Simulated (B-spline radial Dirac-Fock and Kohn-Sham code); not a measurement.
## X-ray scattering factor of Np⁷²⁺

System: the Np⁷²⁺ ion in the configuration [Ar] 3d3.

Calculated with a radial B-spline solver, using Dirac-Fock orbitals of the configuration average with a finite nucleus. f₀ is the Fourier transform of the spherical electron density, S the Waller-Hartree incoherent function, and s = sin θ/λ. The electron scattering factor follows from the Mott-Bethe formula f_e = 0.023934 Å⁻¹·(Z − f₀)/s².

```tsv
s (Å⁻¹)	f₀	S	f_e (Å)
0	21.000	0.000	–
0.05	20.995	0.005	689.346
0.1	20.981	0.019	172.371
0.15	20.956	0.044	76.635
0.2	20.922	0.077	43.128
0.25	20.879	0.121	27.618
0.3	20.826	0.173	19.193
0.35	20.764	0.235	14.113
0.4	20.692	0.306	10.816
0.45	20.612	0.385	8.556
0.5	20.522	0.473	6.939
0.6	20.317	0.674	4.832
0.7	20.079	0.906	3.562
0.8	19.809	1.167	2.737
0.9	19.510	1.453	2.171
1	19.183	1.761	1.767
1.1	18.832	2.090	1.467
1.2	18.459	2.435	1.239
1.4	17.656	3.165	0.920
1.6	16.797	3.928	0.712
1.8	15.903	4.703	0.570
2	14.994	5.475	0.467
2.5	12.775	7.311	0.307
3	10.800	8.934	0.219
3.5	9.182	10.318	0.164
4	7.937	11.480	0.127
5	6.344	13.276	0.083
6	5.435	14.601	0.058
```

f₀ starts at the number of electrons, 21, and has fallen to half at s ≈ 3.09 Å⁻¹. The sum of ⟨r²⟩ over the electrons is 0.2637 bohr². For an ion f_e diverges as s goes to zero, because of the net charge.
